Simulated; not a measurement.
The osmium ion Os+, 75 electrons, occupied as [Xe] 4f14 5d6 6s1. Method: scalar-relativistic Kohn-Sham, exchange-only r2SCAN, spin-polarised, spherical densities, finite nucleus; open shells are filled with parallel spins first (spin-orbit coupling, left out, can overturn this in heavy ions); meta-GGA in the generalised Kohn-Sham scheme; Fermi nuclear charge, rms radius 5.4126 fm; computed with a radial shooting solver on a logarithmic mesh with Libxc functionals.

Local quantities along the radius. ELF = 1/(1 + alpha^2) is the electron localisation function; alpha = (tau - tau_W)/tau_unif compares the Pauli kinetic energy density with that of the uniform gas (summed over spins); s = |grad rho|/(2 (3 pi^2)^(1/3) rho^(4/3)) is the reduced gradient; r v_xc is r times the local exchange-correlation potential of spin up (hartree bohr, multiplicative part alone). tau is taken from the large components.

r (bohr)	ELF	alpha	s	r v_xc
0.001053	0.999	0.02339	0.8655	-0.1492
0.001438	0.999	0.02543	0.7511	-0.1777
0.001965	0.999	0.02884	0.6712	-0.2152
0.002684	0.999	0.03452	0.6198	-0.2626
0.003667	0.998	0.04429	0.5934	-0.3206
0.00497	0.996	0.06148	0.5902	-0.3869
0.00679	0.991	0.09624	0.6101	-0.4637
0.009276	0.971	0.1730	0.6532	-0.5487
0.01267	0.885	0.3603	0.7089	-0.6352
0.01731	0.608	0.8022	0.7206	-0.6081
0.02346	0.348	1.368	0.5678	-0.6089
0.03206	0.417	1.183	0.3247	-0.7355
0.04379	0.680	0.6866	0.2972	-0.9851
0.05983	0.722	0.6211	0.4206	-1.090
0.08174	0.443	1.121	0.4699	-1.022
0.1117	0.401	1.222	0.2413	-1.123
0.1513	0.695	0.6621	0.2747	-1.487
0.2067	0.579	0.8530	0.4996	-1.377
0.2824	0.277	1.615	0.2825	-1.063
0.3859	0.664	0.7116	0.2077	-1.729
0.5271	0.647	0.7378	0.4653	-1.648
0.7202	0.344	1.381	0.5752	-1.269
0.976	0.490	1.019	0.4544	-1.391
1.333	0.615	0.7913	0.6297	-1.373
1.822	0.444	1.119	0.8690	-1.181
2.489	0.360	1.333	1.137	-1.004
3.4	0.282	1.594	1.938	-0.6774
4.645	0.090	3.182	4.459	-0.1467
6.295	0.006	13.22	13.52	-0.08916
8.6	0.000	158.9	61.93	-0.02053

On this mesh the ELF has minima near r = 0.028, 0.095, 0.28, 0.72 bohr, which separate the shells, and maxima near 0.051 (0.74), 0.18 (0.71), 0.45 (0.72), 1.3 (0.61).

Self-consistent cycle (total energy in hartree, residual of the potential): 1: -17232.98091, 1e+01; 2: -17244.88388, 4e+00; 3: -17247.50661, 1e+00; 4: -17247.74850, 8e-01; 5: -17247.85747, 7e-02; 6: -17247.86331, 4e-02; 7: -17247.86362, 1e-02; 8: -17247.86366, 1e-03; 9: -17247.86365, 5e-05; 10: -17247.86365, 3e-05; 11: -17247.86365, 3e-06.

Cost: the calculation behind this took 0.34 s on one thread of Arm Neoverse N1. The host was shared, so the time is rough.
